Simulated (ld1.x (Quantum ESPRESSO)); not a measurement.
**tungsten (W): PAW pseudisation with LDA (PZ), scalar-relativistic reference atom.**

Input for ld1.x (Quantum ESPRESSO) 7.5:

```
&input
   title='W', zed=74., rel=1, dft='PZ', iswitch=3,
   config='[Xe] 4f14 5d4.5 5f-2 6s1.5 6p0',
   nld=4, rlderiv=3.30, eminld=-8.0, emaxld=5.0, deld=0.04
 /
 &inputp
   pseudotype=3, lpaw=.true., tm=.true., lloc=-1, rcloc=2.55,
   nlcc=.false.,
   which_augfun='PSQ', rmatch_augfun_nc=.true.,
   file_pseudopw='W.UPF', file_wfcaegen='ae.wfc', file_wfcncgen='nc.wfc', file_beta='beta', file_chi='chi', file_wfcusgen='us.wfc'
 /
8
5S  1  0   2.00   0.00  2.00  2.20  0.0
6S  2  0   1.50   0.00  2.00  2.20  0.0
5P  2  1   6.00   0.00  1.65  1.80  0.0
6P  3  1   0.00   0.00  1.65  1.80  0.0
5D  3  2   4.50   0.00  2.25  3.05  0.0
5D  3  2   0.00   0.30  2.25  3.05  0.0
5F  4  3  -2.00   0.45  2.20  2.55  0.0
5F  4  3  -2.00   2.15  2.20  2.55  0.0
 &test
   configts(1)='5s2 5p6 5d4.5 6s1.5 6p0'
 /
```

Command:

```bash
ld1.x < W.in > W.out
```

Output (shortened: banner, matrices, multipoles, cross overlaps and the repeated all-electron block are left out):

```
Program LD1 v.7.5
     --------------------------- All-electron run ----------------------------

     W
     scalar relativistic calculation

     atomic number is 74.00
     dft =PZ   lsd =0 sic =0 latt =0  beta=0.20 tr2=1.0E-14
     Exchange-correlation= PZ
                           (   1   1   0   0   0   0   0)
     mesh =1273 r(mesh) =  99.08072 a.u. xmin = -7.00 dx = 0.01250
     1 Ry =  13.60569312 eV, c = 137.03599908

     n l     nl                  e(Ry)          e(Ha)          e(eV)
     1 0     1S 1( 2.00)     -5103.6529     -2551.8265    -69438.7354
     2 0     2S 1( 2.00)      -880.9034      -440.4517    -11985.3008
     2 1     2P 1( 6.00)      -770.6486      -385.3243    -10485.2080
     3 0     3S 1( 2.00)      -202.7834      -101.3917     -2759.0088
     3 1     3P 1( 6.00)      -170.1395       -85.0697     -2314.8655
     4 0     4S 1( 2.00)       -41.7243       -20.8622      -567.6881
     4 1     4P 1( 6.00)       -31.0121       -15.5061      -421.9414
     3 2     3D 1(10.00)      -132.5351       -66.2676     -1803.2320
     5 0     5S 1( 2.00)        -5.7541        -2.8770       -78.2883
     5 1     5P 1( 6.00)        -3.1194        -1.5597       -42.4420
     4 2     4D 1(10.00)       -17.4361        -8.7180      -237.2300
     4 3     4F 1(14.00)        -2.3842        -1.1921       -32.4382
     5 2     5D 1( 4.50)        -0.2989        -0.1494        -4.0667
     6 0     6S 1( 1.50)        -0.4135        -0.2067        -5.6258
     6 1     6P 1( 0.00)        -0.0994        -0.0497        -1.3518

     final scf error:  7.1E-15 reached in  25 iterations

     Etot =  -32266.150814 Ry,  -16133.075407 Ha, -439003.346236 eV

     Ekin =   35550.487273 Ry,   17775.243636 Ha,  483689.020208 eV
     Encl =  -79807.071221 Ry,  -39903.535611 Ha,-1085830.520080 eV
     Eh   =   12617.103554 Ry,    6308.551777 Ha,  171664.439054 eV
     Exc  =    -626.670420 Ry,    -313.335210 Ha,   -8526.285418 eV

     normalization and overlap integrals

     s(1S/1S) =  1.000000  <r> =   0.0184  <r2> =    0.0005  r(max) =   0.0115
     s(2S/2S) =  1.000000  <r> =   0.0776  <r2> =    0.0071  r(max) =   0.0661
     s(2P/2P) =  1.000000  <r> =   0.0695  <r2> =    0.0059  r(max) =   0.0541
     s(3S/3S) =  1.000000  <r> =   0.2012  <r2> =    0.0463  r(max) =   0.1865
     s(3P/3P) =  1.000000  <r> =   0.2014  <r2> =    0.0470  r(max) =   0.1842
     s(4S/4S) =  1.000000  <r> =   0.4498  <r2> =    0.2284  r(max) =   0.4204
     s(4P/4P) =  1.000000  <r> =   0.4783  <r2> =    0.2603  r(max) =   0.4419
     s(3D/3D) =  1.000000  <r> =   0.1824  <r2> =    0.0390  r(max) =   0.1490
     s(5S/5S) =  1.000000  <r> =   1.0671  <r2> =    1.2805  r(max) =   0.9593
     s(5P/5P) =  1.000000  <r> =   1.2519  <r2> =    1.7807  r(max) =   1.0870
     s(4D/4D) =  1.000000  <r> =   0.5116  <r2> =    0.3034  r(max) =   0.4531
     s(4F/4F) =  1.000000  <r> =   0.6080  <r2> =    0.4650  r(max) =   0.4257
     s(5D/5D) =  1.000000  <r> =   2.1256  <r2> =    5.5821  r(max) =   1.5045
     s(6S/6S) =  1.000000  <r> =   3.2050  <r2> =   11.7492  r(max) =   2.6736
     s(6P/6P) =  1.000000  <r> =   4.8402  <r2> =   27.4939  r(max) =   3.7941

     ------------------------ End of All-electron run ------------------------

     --------------------- Generating PAW atomic setup --------------------

      Generating local potential from pseudized AE potential:
      Matching radius rcloc =   2.5500

      Local pseudo, rcloc= 2.575 Estimated cut-off energy=     3.75 Ry

      Computing core charge for PAW:

       r > 0.86 : true rho core
       r < 0.86 : rho core = a sin(br)/r    a=  35.07  b=   3.10

      Integrated core pseudo-charge :  13.40
      Wfc-us  5S rcutus= 2.217  Estimated cut-off energy=    11.98 Ry
      Wfc-us  6S rcutus= 2.217  Estimated cut-off energy=    24.38 Ry
      Wfc-us  5P rcutus= 1.815  Estimated cut-off energy=    25.57 Ry
      Wfc-us  6P rcutus= 1.815  Estimated cut-off energy=    45.69 Ry
      Wfc-us  5D rcutus= 3.068  Estimated cut-off energy=    12.49 Ry
      Wfc-us  5D rcutus= 3.068  Estimated cut-off energy=    21.46 Ry
      Wfc-us  5F rcutus= 2.575  Estimated cut-off energy=    21.44 Ry
      Wfc-us  5F rcutus= 2.575  Estimated cut-off energy=    23.71 Ry

     Required augmentation: PSQ   radius:    3.050000

     Q pseudized with Bessel functions
     Expected ecutrho=     182.7347 due to l1=  1   l2=  3

     Estimated PAW energy = -740.545329 Ryd

     ------------------- End of pseudopotential generation -------------------

     Computing logarithmic derivative in   3.28611
     Computing logarithmic derivative in   3.28611
     Computing the partial wave expansion
     R is outside the sphere for l=    0 j= 0.00
     R is outside the sphere for l=    0 j= 0.00
     R is outside the sphere for l=    1 j= 0.00
     R is outside the sphere for l=    1 j= 0.00
     R is outside the sphere for l=    2 j= 0.00
     R is outside the sphere for l=    2 j= 0.00
     R is outside the sphere for l=    3 j= 0.00
     R is outside the sphere for l=    3 j= 0.00

     ---------------------- Testing the pseudopotential ----------------------

     W
     scalar relativistic calculation

     atomic number is 74.00   valence charge is 14.00
     dft = SLA  PZ   NOGX NOGC   lsd =0 sic =0 latt =0  beta=0.20 tr2=1.0E-14
     mesh =1273 r(mesh) =  99.08072 xmin = -7.00 dx = 0.01250

     n l     nl             e AE (Ry)        e PS (Ry)    De AE-PS (Ry)
     1 0     5S   1( 2.00)       -5.75408       -5.75405       -0.00004
     2 1     5P   1( 6.00)       -3.11943       -3.11940       -0.00003
     3 2     5D   1( 4.50)       -0.29890       -0.29889       -0.00001
     2 0     6S   1( 1.50)       -0.41349       -0.41349       -0.00000
     3 1     6P   1( 0.00)       -0.09935       -0.09935       -0.00000

     eps = 2.6E-15  iter =  6

     Etot =  -32266.150814 Ry,  -16133.075407 Ha, -439003.346236 eV
     Etotps =  -740.545328 Ry,    -370.272664 Ha,  -10075.632478 eV

     Ekin =     258.237060 Ry,     129.118530 Ha,    3513.494191 eV
     Encl =    -480.546708 Ry,    -240.273354 Ha,   -6538.171045 eV
     Ehrt =     108.434818 Ry,      54.217409 Ha,    1475.330851 eV
     Ecxc =    -626.670497 Ry,    -313.335249 Ha,   -8526.286475 eV

     ---------------------- End of pseudopotential test ----------------------
```

Generation and configuration tests took about 1.1 s on one core of a shared server CPU.

Transferability test of the new file with ld1.x, input:

```
&input
   title='W', zed=74., rel=1, dft='PZ', iswitch=2,
   config='[Xe] 4f14 5d4.5 5f-2 6s1.5 6p0'
 /
 &test
   file_pseudo='W.UPF', nconf=10,
   configts(1)='5s2 5p6 5d4.5 6s1.5 6p0',
   configts(2)='5s2 5p6 5d4 6s2 6p0',
   configts(3)='5s2 5p6 5d4 6s1 6p0',
   configts(4)='5s2 5p6 5d4 6s0 6p0',
   configts(5)='5s2 5p6 5d4 6s0 6p2',
   configts(6)='5s2 5p6 5d5 6s0 6p0',
   configts(7)='5s2 5p6 5d3 6s2 6p1',
   configts(8)='5s2 5p6 5d4 6s1.5 6p0',
   configts(9)='5s2 5p6 5d4.5 6s1.5 6p0', lsdts(9)=1,
   configts(10)='5s2 5p6 5d4 6s2 6p0', lsdts(10)=1
 /
```

```bash
ld1.x < W.test.in > W.test.out
```

Pseudopotential blocks of its output, shortened (energy terms left out):

```
     ---------------------- Testing the pseudopotential ----------------------

     n l     nl             e AE (Ry)        e PS (Ry)    De AE-PS (Ry)
     1 0     5S   1( 2.00)       -5.75408       -5.75405       -0.00004
     2 1     5P   1( 6.00)       -3.11943       -3.11940       -0.00003
     3 2     5D   1( 4.50)       -0.29890       -0.29889       -0.00001
     2 0     6S   1( 1.50)       -0.41349       -0.41349       -0.00000
     3 1     6P   1( 0.00)       -0.09935       -0.09935       -0.00000

     eps = 2.5E-15  iter =  6

     Etot =  -32266.150814 Ry,  -16133.075407 Ha, -439003.346234 eV
     Etotps =  -740.545328 Ry,    -370.272664 Ha,  -10075.632478 eV

     ---------------------- End of pseudopotential test ----------------------
```

The test run then stopped with an error in new_paw_hamiltonian: “negative rho”.
